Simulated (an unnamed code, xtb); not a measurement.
PBE against PBE0 for FH3O2Si2, multiplicity 1. Each level is taken at its own relaxed geometries (xtb for GFN2-xTB; the unnamed code for the rest; where no basis is named, def2-TZVP; DFT functionals carry a dispersion term only where D3 is named).

The structure compared is the lowest at PBE0 among those that both levels reach and that pass the checks made (modes over 15 cm⁻¹, clear bonding, no singlet with degenerate open orbitals and, where defined, T1 under 0.022 for singlets or 0.03 for open shells and <S²> within 0.1 of the pure value). Its geometry at PBE:

```xyz
8

F      2.1846    -0.9845    -0.4776
Si     1.1527     0.1499    -0.0279
Si    -1.2033    -0.1204     0.0411
O     -0.0878     0.3948    -1.1309
O      0.0661    -0.3664     1.1419
H      1.9545     1.3416     0.3170
H     -2.1421     0.9542     0.4645
H     -1.9247    -1.3692    -0.3283
```
Charge 0, spin multiplicity 1.

```csv
quantity,GFN2-xTB,PBE,PBE0
O=[SiH]O[SiH2]F (C1) above F[SiH]1O[SiH2]O1 (Cs) (kcal/mol),-8.1,35.5,?
O[Si@]1(F)O[SiH2]1 (C1) above F[SiH]1O[SiH2]O1 (Cs) (kcal/mol),-,43.4,?
O[Si]O[SiH2]F (C1) above F[SiH]1O[SiH2]O1 (Cs) (kcal/mol),-,27.6,?
O=[Si](O)[SiH2]F (Cs) above F[SiH]1O[SiH2]O1 (Cs) (kcal/mol),38.3,60.3,?
O/[SiH]=[Si](\O)F (C1) above F[SiH]1O[SiH2]O1 (Cs) (kcal/mol),76.4,73.2,?
O=[Si](F)[SiH2]O (Cs) above F[SiH]1O[SiH2]O1 (Cs) (kcal/mol),-,60.5,?
mean F–Si bond (Å),1.589,1.598,?
mean O–Si bond (Å),1.665,1.688,?
mean Si–H bond (Å),1.439,1.485,1.474
highest mode (cm⁻¹),2555,2257,2328
harmonic zero-point energy (kcal/mol),23.23,23.83,24.83
```

Question: Estimate the withheld PBE0 values from the levels shown.

Answer: 
- O=[SiH]O[SiH2]F (C1) above F[SiH]1O[SiH2]O1 (Cs) (kcal/mol), PBE0: 40.5
- O[Si@]1(F)O[SiH2]1 (C1) above F[SiH]1O[SiH2]O1 (Cs) (kcal/mol), PBE0: 47.4
- O[Si]O[SiH2]F (C1) above F[SiH]1O[SiH2]O1 (Cs) (kcal/mol), PBE0: 31.1
- O=[Si](O)[SiH2]F (Cs) above F[SiH]1O[SiH2]O1 (Cs) (kcal/mol), PBE0: 68.3
- O/[SiH]=[Si](\O)F (C1) above F[SiH]1O[SiH2]O1 (Cs) (kcal/mol), PBE0: 82.6
- O=[Si](F)[SiH2]O (Cs) above F[SiH]1O[SiH2]O1 (Cs) (kcal/mol), PBE0: 68.5
- mean F–Si bond (Å), PBE0: 1.579
- mean O–Si bond (Å), PBE0: 1.668

PBE − PBE0: O=[SiH]O[SiH2]F (C1) above F[SiH]1O[SiH2]O1 (Cs) (kcal/mol) -5.0; O[Si@]1(F)O[SiH2]1 (C1) above F[SiH]1O[SiH2]O1 (Cs) (kcal/mol) -4.0; O[Si]O[SiH2]F (C1) above F[SiH]1O[SiH2]O1 (Cs) (kcal/mol) -3.4; O=[Si](O)[SiH2]F (Cs) above F[SiH]1O[SiH2]O1 (Cs) (kcal/mol) -8.0; O/[SiH]=[Si](\O)F (C1) above F[SiH]1O[SiH2]O1 (Cs) (kcal/mol) -9.4; O=[Si](F)[SiH2]O (Cs) above F[SiH]1O[SiH2]O1 (Cs) (kcal/mol) -8.0; mean F–Si bond (Å) +0.019; mean O–Si bond (Å) +0.020; mean Si–H bond (Å) +0.010; highest mode (cm⁻¹) -71; harmonic zero-point energy (kcal/mol) -1.00.

A dash: that level gave no like point that passes the checks.

Energy differences are electronic, without zero-point terms. The ab initio and DFT runs are restricted. Only some starts were tried; other isomers or loose complexes may lie lower. Modes are matched by rank, not by symmetry. 

PBE0 is itself an approximate functional, so these are differences between two approximations. Differences are taken before rounding.
Bonds are judged by distance (1.2 times the sum of covalent radii, 1.32 for bridging hydrogen, 1.5 where pieces are held stiffly; atoms across a flat four-ring of two O, N, S or halogen bridges, and doubly bridged s-block atoms, are not joined).
